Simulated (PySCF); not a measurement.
Species: Sn(NH2)4.
SMILES: `[NH2][Sn]([NH2])([NH2])[NH2]`

Jobs on this species (13 atoms, 86 electrons) with PySCF (density fitting). Hardware of each: Arm Neoverse V2, one thread, no GPU, on a shared host. Other jobs ran on the host; a repeat could differ by tens of per cent or more. Peak memory is the resident size of the whole Python process, interpreter and libraries included.

```csv
level and settings,work,basis functions,SCF cycles,wall time,peak memory
wB97X-D/def2-SVPD,"10 singlets by full TDDFT, 4 Tamm–Dancoff triplets, polarisability, ΔSCF ions, density and orbital grids written",176,?,?,?
wB97X-D/pcSseg-1 (def2-TZVP on Sn),shieldings,158,?,?,?
PBE0/pcSseg-1 (def2-TZVP on Sn),"shieldings, charges and field gradients, density and orbital grids written",158,12,19 s,0.88 GiB
"PBE0-D3(BJ)/def2-SVP, grid level 1",geometry optimisation from a GFN2-xTB start shaken at random,122,94,93 s,0.46 GiB
```

Question: Fill in the missing figures.

Answer: 
- wB97X-D/def2-SVPD; 10 singlets by full TDDFT, 4 Tamm–Dancoff triplets, polarisability, ΔSCF ions, density and orbital grids written: 2.4 min, 0.95 GiB, 13 SCF cycles
- wB97X-D/pcSseg-1 (def2-TZVP on Sn); shieldings: 19 s, 0.91 GiB, 13 SCF cycles

Question: What do all jobs in the table cost together?

Answer: About 4.6 min; the longest takes about 52 % of that, and about 7.6 times as long as the shortest.
